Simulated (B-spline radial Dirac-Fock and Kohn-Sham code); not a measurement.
Auger parameter of lawrencium: the N7 level and its strongest N7-OO line

Calculated with a radial B-spline solver, using ΔSCF Dirac-Fock with Breit, self-energy and vacuum polarisation, finite nucleus, configuration average. The modified Auger parameter α′ is the binding energy plus the kinetic energy of the Auger electron; it does not depend on the energy zero. For free ions it tends to fall with charge, since less charge screens the final holes.

| species | configuration | binding 4f7/2 (eV) | Auger line | kinetic (eV) | α′ (eV) |
| --- | --- | --- | --- | --- | --- |
| Lr | [Rn] 5f14 7s2 7p1 | 666.1 | O4O5 J=4 | 288.7 | 954.9 |
| Lr | [Rn] 5f14 6d1 7s2 | 663.0 | O4O5 J=4 | 292.5 | 955.4 |
| Lr | [Rn] 5f14 6d2 7p1 | 663.5 | O4O5 J=4 | 292.7 | 956.3 |
| Lr | [Rn] 5f14 7s1 7p2 | 667.9 | O4O5 J=4 | 287.1 | 955.0 |
| Lr⁺ | [Rn] 5f14 7s2 | 672.3 | O4O5 J=4 | 281.3 | 953.6 |
| Lr²⁺ | [Rn] 5f14 7s1 | 681.1 | O4O5 J=4 | 271.5 | 952.7 |
| Lr³⁺ | [Rn] 5f14 | 690.8 | O4O5 J=4 | 261.1 | 951.9 |
| Lr³⁺ (Watson 1.8 Å) | [Rn] 5f14 | 666.8 | O4O5 J=4 | 285.1 | 951.9 |
| Lr⁷⁺ | [Rn] 5f10 | 781.2 | O4O5 J=4 | 180.2 | 961.3 |

Run times: of two of the runs behind this, the shorter took 41 s of wall time and the longer 1.8 min, on one thread of Arm Neoverse N1 or Intel Xeon 6975P-C (Granite Rapids). The hosts were shared with other jobs.
